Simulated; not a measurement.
All-electron atom: Fl I in [Rn] 5f14 6d10 7s2 7p1.5 6f0.5 (fractional occupations, a model configuration). All-electron calculation, scalar-relativistic Kohn-Sham, SCAN, spin-polarised, spherical densities, finite nucleus; open shells are filled with parallel spins first (spin-orbit coupling, left out, can overturn this in heavy ions); meta-GGA in the generalised Kohn-Sham scheme; Fermi nuclear charge, rms radius 6.1 fm (estimated from 0.836 A^(1/3) + 0.57 fm). Program: a radial shooting solver on a logarithmic mesh with Libxc functionals.

X-ray form factor f0, the Fourier transform of the density (f0(0) = 114):

| sin(theta)/lambda (1/angstrom) | f0 (electrons) |
|---|---|
| 0.05 | 112.045 |
| 0.1 | 108.246 |
| 0.15 | 103.210 |
| 0.2 | 97.764 |
| 0.25 | 92.355 |
| 0.3 | 87.207 |
| 0.4 | 78.010 |
| 0.5 | 70.272 |
| 0.6 | 63.743 |
| 0.8 | 53.366 |
| 1 | 45.591 |
| 1.25 | 38.492 |
| 1.5 | 33.310 |
| 2 | 25.576 |

The run behind this took 0.68 s of wall time on one thread (processor not recorded).
